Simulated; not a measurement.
Reactions of `C=C(Cl)[SiH2]C`.

Calculated with an electronic-structure code (gas phase, PBE0-D4/def2-TZVP geometries, no zero-point term in ΔE). CCSD(T)/CBS adds triple-zeta CCSD(T) − MP2 to the extrapolated MP2 energy (def2 sets, frozen cores). This one scheme is used for every species. Double bonds are as drawn, so ΔE can hold a change between cis and trans. DFT in def2-TZVPP. Scalar relativity is left out up to krypton. One conformer a species, not always the lowest.

```csv
reaction,ωB97X-V (kJ/mol),ωB97M-V (kJ/mol),B2PLYP (kJ/mol),PBE-D4 (kJ/mol),CCSD(T)/CBS(def2) (kJ/mol)
`C=C(Cl)[SiH2]C` + `C[SiH](S)Cl` → `C[SiH2]S[SiH](C)Cl` + `C=CCl`,-64,-64,-60,-66,-64
`C=C(Cl)[SiH2]C` → `C/C(Cl)=C\[SiH3]`,27,30,28,25,30
`C=C(Cl)[SiH2]C` → `C=CC[SiH2]Cl`,-113,-114,-113,-105,-114
`C=C(Cl)[SiH2]C` + H₂S → `C=C(Cl)[SiH2]S` + CH₄,-60,-60,-62,-65,-62
`C=C(Cl)[SiH2]C` → `C=CCl` + `C[SiH]`,251,237,234,241,243
`C=C(Cl)[SiH2]C` + `[NH2][ZnH]` → `C[SiH2][NH][ZnH]` + `C=CCl`,-60,-59,-61,-51,-60
`C=C(Cl)[SiH2]C` → `[SiH3]C/C=C/Cl`,42,46,43,42,46
`C=C(Cl)[SiH2]C` → `C=C([SiH3])CCl`,47,50,49,52,48
`C=C(Cl)[SiH2]C` + `[CH3][AlH2]` → `C=[C](Cl)[AlH][CH3]` + `C[SiH3]`,-11,-12,-15,-12,-13
`C=C(Cl)[SiH2]C` + `CC[N](C)[AlH2]` → `C[SiH2][N](C)[AlH2]` + `C=C(Cl)CC`,-89,-91,-91,-81,-92
```

Largest T1 diagnostic: 0.016, for `[NH2][ZnH]`.

Wall-clock times of runs on species here: PBE0-D4/def2-TZVP vibrational analysis (15 runs), 1.7 s to 3.2 min each. They ran on 2 to 4 threads of various AMD EPYC, Arm Neoverse and Intel Xeon processors (where recorded). Some shared hosts; development build.
